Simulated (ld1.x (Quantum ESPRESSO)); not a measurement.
# Pseudopotential generation for cadmium (Cd): TM, PBE, scalar-relativistic.

cadmium (Cd), norm-conserving Troullier–Martins (Kleinman–Bylander form), made with ld1.x (Quantum ESPRESSO) 7.5 (PBE, scalar-relativistic). Core [Kr], reference 4d10 5s2 5p0. Waves: 5s (bound): rc 1.80 bohr; 5p (bound, empty): rc 2.45 bohr; 4d (bound): rc 1.70 bohr. Local part: all-electron potential smoothed inside 1.60 bohr (lloc = -1). Core correction: a·sin(br)/r model core inside 1.40 bohr.

All-electron outer shells of the reference configuration (PBE, scalar-relativistic, ld1.x):

| shell | level (eV) | outermost node (bohr) | outermost maximum (bohr) |
| --- | --- | --- | --- |
| 4s | -105.92 | 0.43 | 0.79 |
| 4p | -66.97 | 0.43 | 0.84 |
| 4d | -11.73 | 0.42 | 0.98 |
| 5s | -5.66 | 1.07 | 2.35 |
| 5p | -1.18 | 1.20 | 3.33 |

Does the generator finish with these settings?

Yes, a potential is produced and its reference levels are reproduced.

Estimate the cutoffs (Ry, on a coarse ladder) from which the occupation-weighted sum of valence levels, in a spherical-Bessel basis at the reference potential, stays within 10 and 1 mRy of its value at 400 Ry.

70 Ry and 110 Ry.

What does a ghost test show?

Ghost state, extra bound levels that the all-electron valence spectrum of the same l lacks: s at -51.1 eV. A true bound ghost makes a file unfit for plane-wave use. The logarithmic derivative shows an extra or strongly shifted pseudo pole above the reference energy (p near 0.65 Ry).

Which valence shell sets the plane-wave cutoff?

4d: its level needs 70 Ry to come within 1 mRy, against 40 Ry for 5s.

Tests: 4d10 5s1 5p0; 4d10 5s0 5p0; 4d9 5s0 5p0; 4d10 5s1 5p1; 4d10 5s1.5 5p0; 4d10 5s0 5p1; 4d8 5s0 5p0. Which has the largest error in its energy relative to the reference configuration, and how large is it?

4d8 5s0 5p0, with -464 meV (all-electron minus pseudo) on +118.47 eV.

Cost: the run behind this needed 5.2 s (wall time) on one thread (processor not recorded).
